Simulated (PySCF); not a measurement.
PySCF was given this input:
```python
from pyscf import gto, scf, dft, tdscf

mol = gto.M(
    atom='''
B    -0.284439    0.107696    1.267320
H    -1.175343    0.522671    1.904462
H     0.676808   -0.367679    1.765657
O    -0.428169    0.207539   -0.041433
C     0.514637   -0.225261   -0.988191
H     1.397500   -0.662278   -0.513068
H     0.044465   -0.969866   -1.635163
H     0.816297    0.629928   -1.597881
''',
    basis='6-31g',
    charge=0,
    spin=0,
    verbose=4,
)

mf = dft.RKS(mol)
mf.xc = 'blyp'
mf.kernel()
td = mf.TDDFT()
td.nstates = 5
td.kernel(x0=td.get_init_guess(mf, 13), nstates=5)
td.analyze()
```

Task: Give the total energy at the level PySCF with BLYP/6-31G, TDDFT.

Result: -141.1008 Eh

Task: What is the computed HOMO-LUMO gap (BLYP/6-31G, TDDFT)?

Result: 5.94 eV

Task: Estimate the dipole moment that BLYP/6-31G, TDDFT returns for this input.

Result: 2.04 D

Task: Give the excitation energies found at the level BLYP/6-31G, TDDFT.

Result: 6.16, 7.89, 8.12, 8.73, 9.64 eV

Task: What HOMO energy does BLYP/6-31G, TDDFT give?

Result: -6.58 eV
